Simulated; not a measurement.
Reaction (redistribution): `CB(F)[SeH]` + `FBBCl` → `FB[SeH]` + `CB(F)BCl`

Program: an electronic-structure code. Geometries: PBE0-D4/def2-TZVP. ΔE: electronic, gas phase. CCSD(T)/CBS is the MP2 limit (def2-TZVPP, def2-QZVPP) plus CCSD(T) − MP2 in def2-TZVPP, frozen cores. Functionals use def2-TZVPP. B3LYP here is the variant with VWN-RPA as its local correlation; programs differ in this. For Se outer-core shells are correlated without core-valence functions, which leaves a few kJ/mol of doubt a bond. Scalar relativity is left out up to krypton. Each species was taken in one conformer, which may not be the lowest.

```csv
level,ΔE (kJ/mol),difference from CCSD(T)/CBS
LDA (SPW92),-7.3,-3.3
PBE-D4,-6.4,-2.4
PBE0-D4,-5.1,-1.1
r2SCANh-D4,-5.3,-1.3
r2SCAN0-D4,-4.8,-0.8
BHLYP-D4,-3.5,0.5
B2PLYP,-4.8,-0.8
B3LYP,-5.6,-1.6
MP2/def2-QZVPP,-3.4,0.6
HF/CBS(def2),-2.2,1.8
CCSD(T)/CBS,-4.0,0
```

Largest T1 diagnostic among the species: 0.014.

Leaving LDA and LC-ωPBE aside and taking each functional with its dispersion term where it has one, the values spread over 2.9 kJ/mol, from PBE-D4 to BHLYP-D4.

CCSD(T)/CBS has its own doubt, a few kJ/mol and more with outer-core shells, so smaller differences from it don't rank the levels.

Wall-clock times of runs on species here (5 to 9 atoms): PBE-D4/def2-TZVPP single point (4 runs), 0.7 to 3.9 s each; PBE0-D4/def2-TZVP vibrational analysis (4 runs), 21 s to 3.1 min each. They ran on 2 threads of AMD EPYC 9B45 or Arm Neoverse V1 (where recorded). Some hosts were shared, and the program was a development build.
